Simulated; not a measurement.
```yaml
crystal:
  periodic: [false, false, false]
  atoms:
    - {symbol: Si, position_ang: [0.197790, 3.390601, -0.483929]}
    - {symbol: O, position_ang: [1.151467, 0.919660, 1.059294]}
    - {symbol: Cd, position_ang: [0.716155, -2.754610, 0.822900]}
    - {symbol: S, position_ang: [0.405369, -7.111341, 0.679644]}
    - {symbol: H, position_ang: [-0.774259, 2.727409, -3.054856]}
    - {symbol: H, position_ang: [-1.889411, 4.705982, 0.879344]}
    - {symbol: H, position_ang: [2.317799, 5.212991, -0.808416]}
    - {symbol: H, position_ang: [-2.124872, -7.090672, 0.905999]}
basis:
  gaussian: {orbitals: def2-SVPD, nuclear_model: gaussian}
hamiltonian: {xc: {name: B2PLYP}}
accuracy: high
output: {forces: true}
```

```sh
$ dft run in.yaml --threads 4 --pin off --events-out ev --progress --plain --max-ram 10444MiB
```

Output, abridged:

```
Functional definition: B2PLYP
2694 factors; integrals over basis functions are off by at most 2.1e-8 eV
mean field evaluation 1: about -25308.3346 eV, gradient 8.5e1 eV
mean field evaluation 2: about -25308.3569 eV, gradient 8.5e1 eV
mean field evaluation 4: about -25243.9957 eV, gradient 6.8e1 eV
mean field evaluation 8: about -25333.0410 eV, gradient 2.1e1 eV
mean field evaluation 16: about -25336.1147 eV, gradient 3.7e-2 eV
mean field evaluation 64: about -25336.1144 eV, gradient 7.7e-2 eV
mean field evaluation 128: about -25336.1069 eV, gradient 5.7e-1 eV
mean field -25336.11470770 eV, -931.0850420726 hartree, gradient 2.3e-8 eV, S^2 0.000000; 7 other end points of the search recorded, 0 dependent functions left out; unrestricted orbitals would lower it
11 core orbitals not correlated, not the lowest: weight in the atoms' cores, before any rotation towards them, 1.000 or more for the frozen orbitals, at most 0.000 for the correlated occupied ones
reference -25336.11475016 eV, -931.0850436329 hartree; 20, 20 occupied and 109, 109 virtual orbitals, 2694 factors
second order -37.94261578 eV of doubles, -0.00000000 eV of singles
Total energy: -25346.35925642 eV, -931.4615222940 hartree
Atom 0 at     0.197790     3.390601    -0.483929 Å, force     0.121669    -0.056113     0.190602 eV/Å
Atom 1 at     1.151467     0.919660     1.059294 Å, force    -0.693936     1.233792    -1.068266 eV/Å
Atom 2 at     0.716155    -2.754610     0.822900 Å, force     0.069785     0.446108     0.051986 eV/Å
Atom 3 at     0.405369    -7.111341     0.679644 Å, force    -2.141673    -0.096321     0.192002 eV/Å
Atom 4 at    -0.774259     2.727409    -3.054856 Å, force     0.497870     0.269562     1.273082 eV/Å
Atom 5 at    -1.889411     4.705982     0.879344 Å, force     1.138011    -0.741755    -0.672637 eV/Å
Atom 6 at     2.317799     5.212991    -0.808416 Å, force    -1.129476    -1.045655     0.225156 eV/Å
Atom 7 at    -2.124872    -7.090672     0.905999 Å, force     2.137751    -0.009619    -0.191923 eV/Å
Dipole moment:    -0.550521     0.280662    -0.543738 e Å
```

In this input the coordinates are in bohr but typed as ångström. The calculation finished and met its thresholds. The result belongs to that input, not to the molecule as meant.
